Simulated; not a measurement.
All-electron atom: Lu in [Xe] 4f14 5d1 6s2. All-electron calculation, Dirac Kohn-Sham, LDA (Slater exchange, Perdew-Wang correlation), spin-unpolarised, spherical densities, finite nucleus; open shells fill j = l - 1/2 first; Fermi nuclear charge, rms radius 5.37 fm. Program: a radial shooting solver on a logarithmic mesh with Libxc functionals.

X-ray form factor f0, the Fourier transform of the density (f0(0) = 71):

sin(theta)/lambda (1/angstrom)  f0 (electrons)
0.05                                    69.753
0.1                                     66.846
0.15                                    63.457
0.2                                     60.011
0.25                                    56.560
0.3                                     53.157
0.4                                     46.795
0.5                                     41.306
0.6                                     36.667
0.8                                     29.339
1                                       24.000
1.25                                    19.545
1.5                                     16.778
2                                       13.263

The calculation behind this took 0.26 s of wall time on one thread (processor not recorded).
